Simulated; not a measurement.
Reactions of CH7B2FSi, SMILES `BB(C)[SiH2]F`.

Computed with an electronic-structure code on PBE0-D4/def2-TZVP structures; ΔE is electronic, products minus reactants. CCSD(T)/CBS is the MP2 limit (def2-TZVPP, def2-QZVPP) plus CCSD(T) − MP2 in def2-TZVPP, frozen cores. This one scheme is used for every species. DFT in def2-TZVPP. Triplets are unrestricted, without spin–orbit coupling. Elements past krypton have def2 core potentials. For I outer-core shells are correlated without core-valence functions, which leaves a few kJ/mol of doubt a bond. One conformer a species, not always the lowest. Close contacts that the SMILES don't draw, and that count in the energies: I···B 2.66 Å in `BB(C)I`; F···B 1.87 Å in `B[SiH2]C(B)F`.

```
                                                     reaction  CCSD(T)/CBS(def2) (kJ/mol)
    `BB(C)[SiH2]F` + `BC[SiH3]` → `BC([SiH3])[SiH2]F` + `BBC`                         -34
                  `BB(C)[SiH2]F` + H₂O → `BB(C)O` + `F[SiH3]`                        -130
            `BB(C)[SiH2]F` + `COCI` → `F[SiH2]OCI` + `BB(C)C`                        -196
      `BB(C)[SiH2]F` + `[SiH3]I` → `F[SiH2][SiH3]` + `BB(C)I`                         -12
                  `BB(C)[SiH2]F` + `BO` → `BO[SiH2]F` + `BBC`                        -112
               `BB(C)[SiH2]F` + CH₃OH → `BB(C)OC` + `F[SiH3]`                           ?
                              `BB(C)[SiH2]F` → `B[SiH2]C(B)F`                         238
             `BB(C)[SiH2]F` → `BB[SiH2]F` + `[CH2]` (triplet)                           ?
`BB(C)[SiH2]F` + `COC[SiH2]F` → `BB(C)OC` + `F[SiH2]C[SiH2]F`                           ?
`BB(C)[SiH2]F` + `[SiH3]OBCl` → `BB(C)BCl` + `F[SiH2]O[SiH3]`                           4
```

(1) Fill in the missing values. (An estimate is asked.)

Largest T1 diagnostic: 0.014, for `B[SiH2]C(B)F`.

## Answers

(1) Computed: `BB(C)[SiH2]F` + CH₃OH → `BB(C)OC` + `F[SiH3]`: -139.8 kJ/mol; `BB(C)[SiH2]F` → `BB[SiH2]F` + `[CH2]` (triplet): +475.5 kJ/mol; `BB(C)[SiH2]F` + `COC[SiH2]F` → `BB(C)OC` + `F[SiH2]C[SiH2]F`: -260.8 kJ/mol.

Wall times of runs on species here (3 to 13 atoms): PBE0-D4/def2-TZVPP single point (25 runs), 0.2 to 4.5 s each; MP2/def2-QZVPP single point (19 runs), 6.5 to 43 s each; PBE0-D4/def2-TZVP relaxation (25 runs), 0.8 to 86 s each; PBE0-D4/def2-TZVP vibrational analysis (20 runs), 0.8 s to 3.2 min each. They ran on 2 to 4 threads of various AMD EPYC, Arm Neoverse and Intel Xeon processors (where recorded). Some hosts were shared with other jobs. The program was a development build.
